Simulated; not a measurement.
All-electron atom: Am70+ in [Ar] 3d7 (the NIST ground configuration). All-electron calculation, Dirac Kohn-Sham, BLYP, spin-unpolarised, spherical densities, finite nucleus; open shells fill j = l - 1/2 first; Fermi nuclear charge, rms radius 5.9048 fm. Program: a radial shooting solver on a logarithmic mesh with Libxc functionals.

Normalised radial functions P(r) = r R(r) (large component), r in bohr:

r,2p3/2,3p3/2,3d5/2
0.0005297,0.0075,0.0043,0.0000
0.0005878,0.0091,0.0052,0.0000
0.0006575,0.0112,0.0064,0.0000
0.0007295,0.0136,0.0078,0.0000
0.000816,0.0167,0.0095,0.0000
0.0009054,0.0203,0.0116,0.0001
0.001013,0.0249,0.0142,0.0001
0.001124,0.0301,0.0171,0.0001
0.001257,0.0369,0.0210,0.0001
0.001395,0.0445,0.0254,0.0002
0.00156,0.0545,0.0310,0.0003
0.001731,0.0657,0.0374,0.0003
0.001936,0.0803,0.0457,0.0005
0.002148,0.0967,0.0550,0.0006
0.002403,0.1179,0.0670,0.0009
0.002666,0.1415,0.0804,0.0012
0.002982,0.1720,0.0977,0.0016
0.003309,0.2059,0.1169,0.0022
0.003701,0.2494,0.1415,0.0030
0.004107,0.2975,0.1686,0.0040
0.004593,0.3588,0.2031,0.0055
0.005097,0.4260,0.2409,0.0073
0.005701,0.5110,0.2885,0.0100
0.006326,0.6033,0.3400,0.0132
0.007075,0.7190,0.4042,0.0179
0.007851,0.8430,0.4728,0.0237
0.008781,0.9962,0.5569,0.0320
0.009744,1.1581,0.6451,0.0421
0.0109,1.3547,0.7510,0.0564
0.01209,1.5584,0.8593,0.0736
0.01353,1.8000,0.9855,0.0978
0.01501,2.0437,1.1098,0.1267
0.01679,2.3241,1.2482,0.1666
0.01863,2.5967,1.3769,0.2136
0.02083,2.8967,1.5093,0.2774
0.02312,3.1730,1.6193,0.3511
0.02586,3.4567,1.7138,0.4491
0.02869,3.6950,1.7685,0.5598
0.03209,3.9095,1.7788,0.7027
0.03561,4.0551,1.7307,0.8593
0.03983,4.1390,1.6033,1.0546
0.0442,4.1372,1.4046,1.2598
0.04943,4.0400,1.0968,1.5038
0.05485,3.8585,0.7232,1.7461
0.06135,3.5685,0.2340,2.0149
0.06808,3.2226,-0.2847,2.2599
0.07614,2.7879,-0.8835,2.5027
0.08449,2.3505,-1.4413,2.6912
0.0945,1.8734,-1.9971,2.8347
0.1049,1.4516,-2.4269,2.8955
0.1173,1.0459,-2.7518,2.8688
0.1301,0.7304,-2.8957,2.7519
0.1456,0.4648,-2.8673,2.5297
0.1615,0.2856,-2.6795,2.2467
0.1807,0.1559,-2.3364,1.8837
0.2005,0.0818,-1.9336,1.5215
0.2242,0.0370,-1.4688,1.1385
0.2488,0.0159,-1.0598,0.8175
0.2783,0.0057,-0.6860,0.5312
0.3088,0.0019,-0.4209,0.3296
0.3454,0.0005,-0.2250,0.1799
0.3832,0.0001,-0.1137,0.0933
0.4286,0.0000,-0.0485,0.0412
0.4756,0.0000,-0.0195,0.0173

2p3/2: eigenvalue -23400 eV, 0 radial nodes, <r> = 0.0537 bohr, 90 % of the charge inside 0.0872 bohr. 3p3/2: eigenvalue -9205.7 eV, 1 radial node at r = 0.0644 bohr, <r> = 0.144 bohr, 90 % of the charge inside 0.215 bohr. 3d5/2: eigenvalue -8497.7 eV, 0 radial nodes, <r> = 0.128 bohr, 90 % of the charge inside 0.196 bohr.

Cost: the calculation behind this needed 0.07 s of wall time on one thread (processor not recorded).
